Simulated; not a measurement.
The numbers below are computed, except where a source is named.
Rg, 111 electrons, occupied as [Rn] 5f14 6d10 7s1 (a chosen configuration; the ground configuration is not known). Code: a radial shooting solver on a logarithmic mesh with Libxc functionals. Model: non-relativistic Kohn-Sham, AM05, spin-polarised, spherical densities, point nucleus; open shells are filled with parallel spins first (spin-orbit coupling, left out, can overturn this in heavy ions); relativity is left out, which matters for an element this heavy.

Unscreened Slater integrals over Kohn-Sham orbitals (cm^-1). They are taken over the spin-up orbitals.

| integral | value |
|---|---|
| F0(7s,7s) | 54790 |
| F0(7s,6d) | 67126 |
| G2(7s,6d) | 11476 |
| F0(7s,6p) | 69437 |
| G1(7s,6p) | 3324.8 |
| F0(7s,6s) | 69877 |
| G0(7s,6s) | 2042.1 |
| F0(6d,6d) | 111550 |
| F2(6d,6d) | 58267 |
| F4(6d,6d) | 38698 |
| F0(6d,6p) | 127020 |
| F2(6d,6p) | 64005 |
| G1(6d,6p) | 76817 |
| G3(6d,6p) | 47972 |
| F0(6d,6s) | 130440 |
| G2(6d,6s) | 54506 |
| F0(6p,6p) | 151860 |
| F2(6p,6p) | 83235 |
| F0(6p,6s) | 158200 |
| G1(6p,6s) | 109960 |
| F0(6s,6s) | 165600 |

Cost: the calculation behind this took 0.25 s on one thread (processor not recorded).
